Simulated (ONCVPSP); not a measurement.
# actinium (Ac): ONCV pseudisation with Wu-Cohen, scalar-relativistic reference atom.

ONCVPSP 4.0.1 input, shortened (lines: element, Z, core and valence counts, functional; n l f; lmax; l rc ep ncon nbas qcut; lloc lpopt rc5 dvloc0; l nproj debl; icmod fcfact rcfact), Wu-Cohen, scalar-relativistic:

```
  Ac 89.00   13    4  -118130      upf
    1    0    2.00
    2    0    2.00
    2    1    6.00
    3    0    2.00
    3    1    6.00
    3    2   10.00
    4    0    2.00
    4    1    6.00
    4    2   10.00
    4    3   14.00
    5    0    2.00
    5    1    6.00
    5    2   10.00
    6    0    2.00
    6    1    6.00
    6    2    1.00
    7    0    1.00
    3
    0    3.05    0.00    4    8    3.30
    1    2.30    0.00    4    8    3.00
    2    4.00    0.00    3    8    3.50
    3    3.10    0.32    4    9    3.70
    4    5    1.90    0.00
    0    2    3.80
    1    2    1.30
    2    2    3.20
    3    2    3.30
    0    0.00    0.00
```

In the f channel the program set the typed energies aside and used -0.206, 3.094 Ha.

- Cutoffs needed: 20 Ha and 38 Ha (the cutoffs (Ha) at which the residual kinetic energy of the hardest occupied pseudo-wave falls to 1 and 0.1 mHa per electron)
- Ghost test: no bound ghost flagged; GHOST(+) flagged for s at 17.5 eV, f at 91.9 eV
- Largest excitation error: -7.6 meV (all-electron minus pseudo) for 6s2 6p6 6d1 7s0, out of 4 test configurations

The ONCVPSP run behind this took 8.1 s of wall time on one thread (processor not recorded).
